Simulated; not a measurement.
Values are calculated unless marked as measured or tabulated.
All-electron atom: the mendelevium ion Md+ in [Rn] 5f13 6d1 (not the ground configuration).

Level of theory: non-relativistic Kohn-Sham, r2SCAN, spin-unpolarised, spherical densities, point nucleus; meta-GGA in the generalised Kohn-Sham scheme; relativity is left out, which matters for an element this heavy (a radial shooting solver on a logarithmic mesh with Libxc functionals).

Energy parts (eV):
total: -871749.80
kinetic: 871589.45
electron-nucleus: -2068862.33
Hartree: 339370.04
exchange-correlation: -13846.96

Orbitals (lengths in bohr, moments of r in powers of bohr; r(max) is where P^2 peaks):
orbital,occ.,eigenvalue (eV),r(max)
1s,2,-122055.2,0.009939
2s,2,-21604.95,0.05362
2p,6,-20962.29,0.04146
3s,2,-5620.020,0.1440
3p,6,-5299.798,0.1347
3d,10,-4702.098,0.1047
4s,2,-1489.741,0.3100
4p,6,-1336.177,0.3060
4d,10,-1049.015,0.2925
4f,14,-648.5022,0.2442
5s,2,-327.7880,0.6233
5p,6,-264.5283,0.6376
5d,10,-151.9980,0.6715
6s,2,-44.6908,1.353
6p,6,-27.7915,1.486
5f,13,-18.7489,0.7722
6d,1,-5.7404,2.103

The highest occupied level is 6d at -5.740 eV. Virial ratio -V/T = 2.00018. The density falls to 0.001 e/bohr^3 at r = 4.02 bohr. Summed over all electrons, <r^2> = 65.52 bohr^2, which gives a Langevin (diamagnetic) susceptibility term of -51.9 x 10^-6 cm^3/mol.

Run time: the run behind this took 0.1 s of wall time on one thread (processor not recorded).
